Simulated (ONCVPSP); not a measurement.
# Pseudopotential generation for Po (Z = 84): ONCV, PBE, scalar-relativistic.

The input file (ONCVPSP 4.0.1):

```
# ATOM AND REFERENCE CONFIGURATION
# atsym  z   nc   nv     iexc    psfile
  Po 84.00   12    3        4      upf
#
#   n    l    f
    1    0    2.00
    2    0    2.00
    2    1    6.00
    3    0    2.00
    3    1    6.00
    3    2   10.00
    4    0    2.00
    4    1    6.00
    4    2   10.00
    4    3   14.00
    5    0    2.00
    5    1    6.00
    5    2   10.00
    6    0    2.00
    6    1    4.00
#
# PSEUDOPOTENTIAL AND OPTIMIZATION
# lmax
    2
#
#   l,   rc,      ep,       ncon, nbas, qcut
    0    1.60    0.00    5    8    4.50
    1    1.80    0.00    4    8    4.20
    2    1.40    0.00    3    7    9.10
#
# LOCAL POTENTIAL
# lloc, lpopt,  rc(5),   dvloc0
    2    5    1.40    0.00
#
# VANDERBILT-KLEINMAN-BYLANDER PROJECTORs
# l, nproj, debl
    0    2    1.90
    1    2    1.60
    2    0    3.20
#
# MODEL CORE CHARGE
# icmod, fcfact, rcfact
    0    0.00    0.00
#
# LOG DERIVATIVE ANALYSIS
# epsh1, epsh2, depsh
   -3.00    5.00    0.02
#
# OUTPUT GRID
# rlmax, drl
    6.00    0.01
#
# TEST CONFIGURATIONS
# ncnf
    4
# nvcnf
#   n    l    f
    3
    5    2   10.00
    6    0    2.00
    6    1    3.00
#
    3
    5    2   10.00
    6    0    2.00
    6    1    2.00
#
    3
    5    2   10.00
    6    0    2.00
    6    1    1.00
#
    3
    5    2   10.00
    6    0    1.00
    6    1    4.00
#
```

Command:

```bash
oncvpsp.x < Po.dat > Po.out
```

Output (shortened: citation, most of the input echo, consistency checks and plot data are left out):

```
ONCVPSP  (Optimized Norm-Conservinng Vanderbilt PSeudopotential)
scalar-relativistic version 4.0.1

#   n    l    f        energy (Ha)
    1    0    2.00    -3.4283652E+03
    2    0    2.00    -6.1874724E+02
    2    1    6.00    -5.2761649E+02
    3    0    2.00    -1.5017038E+02
    3    1    6.00    -1.2423573E+02
    3    2   10.00    -9.8640120E+01
    4    0    2.00    -3.4926091E+01
    4    1    6.00    -2.6433518E+01
    4    2   10.00    -1.6865319E+01
    4    3   14.00    -6.3624023E+00
    5    0    2.00    -6.3175268E+00
    5    1    6.00    -3.9023360E+00
    5    2   10.00    -1.2211469E+00
    6    0    2.00    -6.2152201E-01
    6    1    4.00    -2.0660707E-01

Reference configufation results
  iterations    23
  all-electron total energy (Ha)   -2.21927148D+04

Begin loop to  construct optimized pseudo wave functions
and semi-local pseudopoentials for all angular momenta

   Wellstate for l =  0  n =  7
     eigenvalue =   1.2785
     asymptotic potential =   1.7785
     half-point radius =  2.8694

Calculating optimized projector #   1

 for l=   0

    Fraction of norm inside rc  0.252169
    Optimizing pswf for qcut=   4.50 a_B^-1,  ecut=  10.12 Ha
    Residual kinetic energy error=  3.23D-03 Ha
 ERROR pspot:  first pseudo wave function has node,          program will stop
 ERROR pspot: try changing psp parameters for this l
```

The run stopped because the optimised pseudo-wave of the first projector has a node, so the radial equation cannot be inverted for a potential.

The run took about 0.64 s on one core of a shared server CPU.
